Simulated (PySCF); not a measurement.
PySCF job for Ga(OH)(OMe)(NH2) (CH₆GaNO₂), SMILES C[O][Ga]([NH2])[OH], PBE/def2-TZVP. Geometry optimised at PBE0-D3(BJ)/def2-SVP. The structure was generated by enumeration; whether it is a known compound was not checked. Other conformers were not sampled.

```python
import numpy as np
from pyscf import gto, scf, dft, lo
from pyscf.data import radii
from pyscf.prop.polarizability import rks as pol

mol = gto.M(
    atom='''
    Ga    0.13919429    0.08964740    0.33011829
    O     1.37836768   -0.32922371    1.53113639
    H     1.39710074    0.25715395    2.29294888
    O     0.11082991   -0.95572707   -1.10747144
    C    -0.78180620   -0.77553098   -2.16269940
    H    -0.69821493    0.22126433   -2.64017121
    H    -0.57274800   -1.52543281   -2.94473178
    H    -1.84108736   -0.90813222   -1.86387755
    N    -0.99566362    1.48855580    0.48024037
    H    -1.09678048    2.04806157    1.31664854
    H    -1.75639117    1.64091746   -0.16928970
    ''',
    basis='def2-TZVP',
    charge=0,
    spin=0,
    max_memory=1600,
    verbose=4,
)
mf = dft.RKS(mol, xc='pbe').density_fit(auxbasis='def2-universal-jkfit')
mf.grids.level = 3
mf.conv_tol = 1e-10
mf.max_cycle = 100
mf.kernel()
mf.analyze()

# [left out here: the lines that compute and print the populations, bond orders and multipoles]
```

Output:

```
[...]
MO #143 energy= 2.74292966125853   occ= 0
MO #144 energy= 2.77179965632765   occ= 0
MO #145 energy= 2.84604850091524   occ= 0
MO #146 energy= 2.93134317844693   occ= 0
MO #147 energy= 2.96390819282661   occ= 0
MO #148 energy= 3.03509692841768   occ= 0
MO #149 energy= 3.08886663920207   occ= 0
MO #150 energy= 3.11382425441321   occ= 0
MO #151 energy= 3.12424620354172   occ= 0
MO #152 energy= 3.18152679179892   occ= 0
MO #153 energy= 3.20168785256713   occ= 0
MO #154 energy= 3.23532849830859   occ= 0
MO #155 energy= 3.34173638871304   occ= 0
MO #156 energy= 3.36271483019374   occ= 0
MO #157 energy= 3.40580067931361   occ= 0
MO #158 energy= 3.46537897350649   occ= 0
MO #159 energy= 3.481022931332     occ= 0
MO #160 energy= 3.55994387796751   occ= 0
MO #161 energy= 3.72665743871281   occ= 0
MO #162 energy= 3.9224246295968    occ= 0
MO #163 energy= 4.03168485648171   occ= 0
MO #164 energy= 4.04629390765634   occ= 0
MO #165 energy= 4.07889280037294   occ= 0
MO #166 energy= 4.09001230918381   occ= 0
MO #167 energy= 4.1655669828469    occ= 0
MO #168 energy= 4.18440502139165   occ= 0
MO #169 energy= 4.19945398351276   occ= 0
MO #170 energy= 4.23175955399483   occ= 0
MO #171 energy= 4.364347659221     occ= 0
MO #172 energy= 4.41801344733543   occ= 0
MO #173 energy= 4.52383887142523   occ= 0
MO #174 energy= 4.66898683871591   occ= 0
MO #175 energy= 4.70059216732575   occ= 0
MO #176 energy= 4.9020103994777    occ= 0
MO #177 energy= 4.9613730571975    occ= 0
MO #178 energy= 5.02567842813406   occ= 0
MO #179 energy= 5.05265135113606   occ= 0
MO #180 energy= 5.08006140862989   occ= 0
MO #181 energy= 5.10115153001493   occ= 0
MO #182 energy= 5.10294663740533   occ= 0
MO #183 energy= 5.15189919178521   occ= 0
MO #184 energy= 5.19418550650003   occ= 0
MO #185 energy= 5.26097197041591   occ= 0
MO #186 energy= 5.30153284451693   occ= 0
MO #187 energy= 5.32131890207906   occ= 0
MO #188 energy= 5.40703882399347   occ= 0
MO #189 energy= 5.57272369934929   occ= 0
MO #190 energy= 5.62126121938943   occ= 0
MO #191 energy= 5.67444805742208   occ= 0
MO #192 energy= 5.85817506358223   occ= 0
MO #193 energy= 5.95968482361958   occ= 0
MO #194 energy= 6.17025615139145   occ= 0
MO #195 energy= 6.23660546578073   occ= 0
MO #196 energy= 6.37715713227347   occ= 0
MO #197 energy= 6.42114156398593   occ= 0
MO #198 energy= 6.43934149550144   occ= 0
MO #199 energy= 6.51392920570886   occ= 0
MO #200 energy= 6.64169826337056   occ= 0
MO #201 energy= 6.72422762131059   occ= 0
MO #202 energy= 6.87637236385818   occ= 0
MO #203 energy= 6.93404246884609   occ= 0
MO #204 energy= 7.05943948714624   occ= 0
MO #205 energy= 22.0795105154248   occ= 0
MO #206 energy= 31.4644682830648   occ= 0
MO #207 energy= 43.145730584748    occ= 0
MO #208 energy= 43.4492964678871   occ= 0
 ** Mulliken pop on meta-lowdin orthogonal AOs  **
 ** Mulliken pop  **
pop of  0 Ga 1s           1.99997
pop of  0 Ga 2s           1.99956
pop of  0 Ga 3s           1.99521
pop of  0 Ga 4s           0.78327
pop of  0 Ga 5s           0.00726
pop of  0 Ga 6s           0.00084
pop of  0 Ga 2px          1.99995
pop of  0 Ga 2py          1.99995
pop of  0 Ga 2pz          1.99995
pop of  0 Ga 3px          1.99983
pop of  0 Ga 3py          1.99983
pop of  0 Ga 3pz          1.99982
pop of  0 Ga 4px          0.42541
pop of  0 Ga 4py          0.43790
pop of  0 Ga 4pz          0.39487
pop of  0 Ga 5px          0.00678
pop of  0 Ga 5py          0.00814
pop of  0 Ga 5pz          0.00788
pop of  0 Ga 6px          0.00013
pop of  0 Ga 6py          0.00014
pop of  0 Ga 6pz          0.00017
pop of  0 Ga 3dxy         1.99593
pop of  0 Ga 3dyz         1.99670
pop of  0 Ga 3dz^2        1.99805
pop of  0 Ga 3dxz         1.99673
pop of  0 Ga 3dx2-y2      1.99834
pop of  0 Ga 4dxy         0.00290
pop of  0 Ga 4dyz         0.00332
pop of  0 Ga 4dz^2        0.00440
pop of  0 Ga 4dxz         0.00326
pop of  0 Ga 4dx2-y2      0.00575
pop of  0 Ga 5dxy         0.00173
pop of  0 Ga 5dyz         0.00219
pop of  0 Ga 5dz^2        0.00302
pop of  0 Ga 5dxz         0.00214
pop of  0 Ga 5dx2-y2      0.00444
pop of  0 Ga 6dxy         0.00061
pop of  0 Ga 6dyz         0.00052
pop of  0 Ga 6dz^2        0.00062
pop of  0 Ga 6dxz         0.00055
pop of  0 Ga 6dx2-y2      0.00100
pop of  0 Ga 4f-3         0.00051
pop of  0 Ga 4f-2         0.00090
pop of  0 Ga 4f-1         0.00078
pop of  0 Ga 4f+0         0.00095
pop of  0 Ga 4f+1         0.00101
pop of  0 Ga 4f+2         0.00049
pop of  0 Ga 4f+3         0.00052
pop of  1 O 1s            1.99993
pop of  1 O 2s            1.65878
pop of  1 O 3s            0.00238
pop of  1 O 4s            0.00065
pop of  1 O 5s            0.00005
pop of  1 O 2px           1.76637
pop of  1 O 2py           1.71790
pop of  1 O 2pz           1.51052
pop of  1 O 3px           0.00484
pop of  1 O 3py           0.00365
pop of  1 O 3pz           0.00434
pop of  1 O 4px           0.00020
pop of  1 O 4py           0.00023
pop of  1 O 4pz           0.00015
pop of  1 O 3dxy          0.00199
pop of  1 O 3dyz          0.00312
pop of  1 O 3dz^2         0.00073
pop of  1 O 3dxz          0.00141
pop of  1 O 3dx2-y2       0.00230
pop of  1 O 4dxy          0.00023
pop of  1 O 4dyz          0.00015
pop of  1 O 4dz^2         0.00004
pop of  1 O 4dxz          0.00022
pop of  1 O 4dx2-y2       0.00019
pop of  1 O 4f-3          0.00001
pop of  1 O 4f-2          0.00007
pop of  1 O 4f-1          0.00032
pop of  1 O 4f+0          0.00008
pop of  1 O 4f+1          0.00010
pop of  1 O 4f+2          0.00024
pop of  1 O 4f+3          0.00001
pop of  2 H 1s            0.64688
pop of  2 H 2s            0.00610
pop of  2 H 3s            0.00565
pop of  2 H 2px           0.00176
pop of  2 H 2py           0.00154
pop of  2 H 2pz           0.00094
pop of  3 O 1s            1.99993
pop of  3 O 2s            1.62407
pop of  3 O 3s            0.00253
pop of  3 O 4s            0.00048
pop of  3 O 5s            0.00005
pop of  3 O 2px           1.66038
pop of  3 O 2py           1.77061
pop of  3 O 2pz           1.45709
pop of  3 O 3px           0.00413
pop of  3 O 3py           0.00489
pop of  3 O 3pz           0.00354
pop of  3 O 4px           0.00016
pop of  3 O 4py           0.00033
pop of  3 O 4pz           0.00021
pop of  3 O 3dxy          0.00153
pop of  3 O 3dyz          0.00159
pop of  3 O 3dz^2         0.00065
pop of  3 O 3dxz          0.00193
pop of  3 O 3dx2-y2       0.00169
pop of  3 O 4dxy          0.00014
pop of  3 O 4dyz          0.00023
pop of  3 O 4dz^2         0.00008
pop of  3 O 4dxz          0.00011
pop of  3 O 4dx2-y2       0.00012
pop of  3 O 4f-3          0.00001
pop of  3 O 4f-2          0.00009
pop of  3 O 4f-1          0.00013
pop of  3 O 4f+0          0.00012
pop of  3 O 4f+1          0.00021
pop of  3 O 4f+2          0.00016
pop of  3 O 4f+3          0.00001
pop of  4 C 1s            1.99985
pop of  4 C 2s            1.01134
pop of  4 C 3s            0.00316
pop of  4 C 4s            0.00121
pop of  4 C 5s            0.00010
pop of  4 C 2px           1.00060
pop of  4 C 2py           1.13513
pop of  4 C 2pz           0.94727
pop of  4 C 3px           0.00471
pop of  4 C 3py           0.00289
pop of  4 C 3pz           0.00379
pop of  4 C 4px           0.00038
pop of  4 C 4py           0.00031
pop of  4 C 4pz           0.00079
pop of  4 C 3dxy          0.00138
pop of  4 C 3dyz          0.00231
pop of  4 C 3dz^2         0.00281
pop of  4 C 3dxz          0.00185
pop of  4 C 3dx2-y2       0.00179
pop of  4 C 4dxy          0.00010
pop of  4 C 4dyz          0.00022
pop of  4 C 4dz^2         0.00005
pop of  4 C 4dxz          0.00012
pop of  4 C 4dx2-y2       0.00017
pop of  4 C 4f-3          0.00016
pop of  4 C 4f-2          0.00003
pop of  4 C 4f-1          0.00020
pop of  4 C 4f+0          0.00003
pop of  4 C 4f+1          0.00038
pop of  4 C 4f+2          0.00111
pop of  4 C 4f+3          0.00024
pop of  5 H 1s            0.90256
pop of  5 H 2s            0.00413
pop of  5 H 3s            0.00253
pop of  5 H 2px           0.00019
pop of  5 H 2py           0.00062
pop of  5 H 2pz           0.00028
pop of  6 H 1s            0.87351
pop of  6 H 2s            0.00439
pop of  6 H 3s            0.00264
pop of  6 H 2px           0.00016
pop of  6 H 2py           0.00040
pop of  6 H 2pz           0.00033
pop of  7 H 1s            0.90317
pop of  7 H 2s            0.00407
pop of  7 H 3s            0.00253
pop of  7 H 2px           0.00065
pop of  7 H 2py           0.00016
pop of  7 H 2pz           0.00028
pop of  8 N 1s            1.99989
pop of  8 N 2s            1.32589
pop of  8 N 3s            0.00192
pop of  8 N 4s            0.00147
pop of  8 N 5s            0.00013
pop of  8 N 2px           1.46731
pop of  8 N 2py           1.50841
pop of  8 N 2pz           1.33190
pop of  8 N 3px           0.00970
pop of  8 N 3py           0.01237
pop of  8 N 3pz           0.00595
pop of  8 N 4px           0.00064
pop of  8 N 4py           0.00075
pop of  8 N 4pz           0.00046
pop of  8 N 3dxy          0.00134
pop of  8 N 3dyz          0.00107
pop of  8 N 3dz^2         0.00054
pop of  8 N 3dxz          0.00119
pop of  8 N 3dx2-y2       0.00054
pop of  8 N 4dxy          0.00023
pop of  8 N 4dyz          0.00012
pop of  8 N 4dz^2         0.00002
pop of  8 N 4dxz          0.00007
pop of  8 N 4dx2-y2       0.00005
pop of  8 N 4f-3          0.00016
pop of  8 N 4f-2          0.00019
pop of  8 N 4f-1          0.00042
pop of  8 N 4f+0          0.00013
pop of  8 N 4f+1          0.00022
pop of  8 N 4f+2          0.00039
pop of  8 N 4f+3          0.00023
pop of  9 H 1s            0.75194
pop of  9 H 2s            0.00469
pop of  9 H 3s            0.00395
pop of  9 H 2px           0.00076
pop of  9 H 2py           0.00103
pop of  9 H 2pz           0.00073
pop of  10 H 1s           0.74942
pop of  10 H 2s           0.00468
pop of  10 H 3s           0.00398
pop of  10 H 2px          0.00096
pop of  10 H 2py          0.00093
pop of  10 H 2pz          0.00065
 [note: PySCF takes these on meta-Lowdin orbitals]
 ** Mulliken atomic charges  **
charge of    0Ga =      0.90577
charge of    1O =     -0.68119
charge of    2H =      0.33712
charge of    3O =     -0.53723
charge of    4C =     -0.12446
charge of    5H =      0.08968
charge of    6H =      0.11858
charge of    7H =      0.08915
charge of    8N =     -0.67371
charge of    9H =      0.23692
charge of   10H =      0.23938
Dipole moment(X, Y, Z, Debye): -2.11957,  2.41174,  0.75484
Mulliken charges [ 0.5132 -0.4862  0.2975 -0.313  -0.2308  0.1036  0.1231  0.1007 -0.5724
  0.2279  0.2364] spin [0. 0. 0. 0. 0. 0. 0. 0. 0. 0. 0.]
lowdin charges [ 0.0354 -0.1682  0.1667  0.0397 -0.406   0.1     0.1089  0.0991 -0.2898
  0.1552  0.1589] spin [0. 0. 0. 0. 0. 0. 0. 0. 0. 0. 0.]
meta_lowdin charges [ 0.9058 -0.6812  0.3371 -0.5372 -0.1245  0.0897  0.1186  0.0892 -0.6737
  0.2369  0.2394] spin [0. 0. 0. 0. 0. 0. 0. 0. 0. 0. 0.]
IAO charges [ 1.0466 -0.73    0.3549 -0.5748 -0.2016  0.1153  0.1483  0.1148 -0.8175
  0.2707  0.2732] spin [0. 0. 0. 0. 0. 0. 0. 0. 0. 0. 0.]
bond order Ga1-O2: Mayer 1.191, Wiberg (Lowdin) 1.573
bond order Ga1-H3: Mayer 0.022, Wiberg (Lowdin) 0.105
bond order O2-H3: Mayer 0.897, Wiberg (Lowdin) 1.045
bond order Ga1-O4: Mayer 1.104, Wiberg (Lowdin) 1.385
bond order Ga1-C5: Mayer 0.038, Wiberg (Lowdin) 0.204
bond order O4-C5: Mayer 1.025, Wiberg (Lowdin) 1.627
bond order C5-H6: Mayer 0.961, Wiberg (Lowdin) 0.934
bond order C5-H7: Mayer 0.962, Wiberg (Lowdin) 0.935
bond order C5-H8: Mayer 0.961, Wiberg (Lowdin) 0.935
bond order Ga1-N9: Mayer 1.161, Wiberg (Lowdin) 1.513
bond order N9-H10: Mayer 0.920, Wiberg (Lowdin) 0.965
bond order N9-H11: Mayer 0.921, Wiberg (Lowdin) 0.961
dipole / D [-2.1196  2.4117  0.7548] traceless quadrupole (Buckingham) / D A [[-2.4968  1.8686  1.4575]
 [ 1.8686 -3.14    4.5841]
 [ 1.4575  4.5841  5.6368]]
ESP charges [ 0.9779 -0.7445  0.4063 -0.3617 -0.2133  0.098   0.1111  0.0741 -1.15
  0.3956  0.4065]
Isotropic polarizability 54.9941407225
Polarizability anisotropy 7.75997617889
 [note: both in bohr^3. PySCF forms this anisotropy from the diagonal elements alone, so it depends on the orientation of the molecule. The off-diagonal elements are large here (xy -4.50, xz 6.51, yz 5.63), and the true, rotationally invariant anisotropy is much larger]
```

The run converged.
